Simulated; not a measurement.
Q: Species: Pa+. Configuration: [Rn] 5f2 7s2. Calculated with a radial shooting solver on a logarithmic mesh with Libxc functionals: Dirac Kohn-Sham, PBE, spin-unpolarised, spherical densities, point nucleus; open shells fill j = l - 1/2 first.

Spin-orbit splittings of the eigenvalues, e(l+1/2) - e(l-1/2), with zeta = 2 splitting/(2l+1) and mean radii in bohr:

shell  occ.  splitting (eV)  zeta (eV)  <r> j=l-1/2  <r> j=l+1/2
2p        6            3628       2418      0.04660      0.05670
3p        6           833.4      555.6       0.1406       0.1588
3d       10           170.0      67.98       0.1370       0.1424
4p        6           216.0      144.0       0.3242       0.3605
4d       10               ?          ?       0.3579       0.3688
4f       14           10.26      2.933       0.3597       0.3651
5p        6           50.22      33.48       0.7118       0.7911
5d       10           7.395      2.958       0.8919       0.9204
5f        2          0.7152     0.2043        1.541        1.589
6p        6           8.240      5.493        1.691        1.920
6d        0          0.5846     0.2338        2.875        3.004
7p        0          0.9713     0.6475        4.554        5.093

Estimate the 4d splitting.

A: 39.82 eV (zeta = 15.93 eV).

Timing: the calculation behind this took 0.2 s of wall time on one thread of AMD EPYC 7R43. The host was shared with other jobs, which can slow a run.
